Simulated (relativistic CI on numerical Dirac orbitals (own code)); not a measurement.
Radial Dirac CI calculation of Fm3+.

Command:

```sh
python run_levels.py task.json out
```

Input:

```
atom Fm  Z=100  charge=3  electrons=97
nucleus A=257  rms_radius_fm=5.8852
hamiltonian dirac-coulomb  breit=on  qed=on  c_scale=1
orbitals kli  potential=per-configuration
slater_scale 1
correlation none
mixing on
grid step=0.0125 r_max=64.9
scf mixing=0.4 start=green max_iterations=100 tolerance=2e-08 node_fill=5
configurations
  [Rn] 5f11
end
```

Output:

```
SCF 1: [Rn] 5f11
 iter      energy (Ha)   residual   last orbital (Ha)
    1    -34785.425048   4.15e+00     -4.12509
    2    -34858.906274   1.43e+00     -2.36396
    3    -34859.410454   5.00e-01     -1.98879
    4    -34861.368667   3.44e-01     -2.05712
    5    -34860.679045   1.13e-01     -1.96623
    6    -34860.453663   3.08e-02     -1.93457
    7    -34860.320845   1.48e-02     -1.91786
    8    -34860.372606   6.27e-04     -1.92474
    9    -34860.374686   1.23e-03     -1.92502
   10    -34860.370835   2.17e-05     -1.92442
   11    -34860.370814   1.05e-05     -1.92441
   12    -34860.370765   4.74e-06     -1.92440
   13    -34860.370779   3.98e-07     -1.92441
   14    -34860.370779   3.93e-07     -1.92441
   15    -34860.370779   1.70e-07     -1.92441
   16    -34860.370778   3.72e-09     -1.92441
orbital energies (Ha): 5p3/2 -10.3787  5d3/2 -6.2475  5d5/2 -5.7536  6s -3.3122  6p1/2 -2.4638  6p3/2 -1.9244  5f5/2 -1.3235  5f7/2 -1.2580
configuration averages (Ha): Dirac-Coulomb, Breit, QED
  5f11                        -34860.370778   50.774108   36.564907
levels: no., configuration, term, J, E (cm-1), weight
   1 5f11                   4I*  15/2             0.0  0.87
   2 5f11                   2G*  9/2           9932.2  0.43
   3 5f11                   2H*  11/2         12602.7  0.54
   4 5f11                   2P*  3/2          15866.8  0.36
   5 5f11                   4I*  13/2         17220.3  0.96
   6 5f11                   2D*  5/2          25092.7  0.52
   7 5f11                   2H*  9/2          25740.5  0.34
   8 5f11                   4G*  11/2         28473.7  0.48
   9 5f11                   4F*  7/2          28730.8  0.78
  10 5f11                   4S*  3/2          30857.9  0.47
  11 5f11                   2G*  7/2          31090.5  0.39
  12 5f11                   2K*  15/2         32749.5  0.73
  13 5f11                   4G*  9/2          34758.2  0.64
  14 5f11                   2D*  5/2          38620.0  0.42
lowest total energy -34773.237278 Ha
end: converged
```

Against the reference input this run has: node fill of the KLI weights 5. The reference run ends at -34774.408514 Ha with Breit and QED terms. The iteration limit was 100 against 150. This setting is bad on purpose; its numbers may not be properties of the ion.

With so few configurations and no correlation, terms lie too far apart (by 10 to 50 % or more near neutrality), their order can be wrong, and levels of other configurations are missing.
